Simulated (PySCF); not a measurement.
CH5SbTe2, SMILES [TeH][Sb]([TeH])[CH3].

Coordinates come from a B3LYP-D3(BJ)/def2-SVP optimisation. The structure was generated by enumeration; whether it is a known compound was not checked. The def2 effective core potentials stand for the cores of Sb, Te; spin–orbit coupling is left out.

All values below come from PBE0/def2-TZVP in PySCF.

Symmetry labels are those of the subgroup Cs that the program uses (full group Cs).

**Question.** List the valence orbital energies around the gap with their symmetry. (An estimate is asked for; the answer gives what the named calculation found.)

**Answer.** 
```
orbital  symmetry  energy (eV)
-------  --------  -----------
HOMO−7         A'       -11.89
HOMO−6         A'        -9.99
HOMO−5         A"        -9.90
HOMO−4         A'        -8.75
HOMO−3         A"        -8.29
HOMO−2         A'        -7.37
HOMO−1         A'        -6.40
HOMO           A"        -6.17
LUMO           A'        -1.95
LUMO+1         A"        -1.44
LUMO+2         A'        -0.38
LUMO+3         A'        -0.19
```
